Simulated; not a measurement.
C2H7ClSi2 can be A, `Cl[SiH2][SiH]1CC1`, or B, `C=C[SiH2][SiH2]Cl`.

Program: an electronic-structure code. Geometries: PBE0-D4/def2-TZVP. ΔE: electronic, gas phase. CBS: MP2 limit from def2 TZ/QZ plus the TZ coupled-cluster correction, frozen cores. DFT in def2-TZVPP. Each species was taken in one conformer, which may not be the lowest.

(1) Which isomer does CCSD(T)/CBS put lower? Give the gap. (Best estimate.)

(2) Give E(B) − E(A) in kcal/mol with HF/def2-TZVPP, ωB97M-V, CCSD/def2-TZVPP, CCSD(T)/def2-TZVPP, MP2/def2-TZVPP, B2PLYP, PBE0-D4. (Best estimate.)

Largest T1 diagnostic: 0.011.

Answers

(1) The calculation gave: B, by 6.0 kcal/mol.

(2) The calculation gave: HF/def2-TZVPP -14.5, ωB97M-V -4.3, CCSD/def2-TZVPP -6.9, CCSD(T)/def2-TZVPP -6.1, MP2/def2-TZVPP -3.2, B2PLYP -6.9, PBE0-D4 -1.8. None reverses the order clearly.

In def2-TZVPP, CCSD(T) changes the Hartree–Fock value by +8.3 kcal/mol (the triples alone add +0.8 kcal/mol) and MP2 changes it by +11.3 kcal/mol.

Wall-clock times of runs on species here (12 atoms): PBE0-D4/def2-TZVPP single point (2 runs), 2.2 to 4.4 s each; PBE0-D4/def2-TZVP vibrational analysis, 3.5 min. They ran on 4 threads of Arm Neoverse V1 or Intel Xeon 6975P-C. The hosts were shared, and the program was a development build.
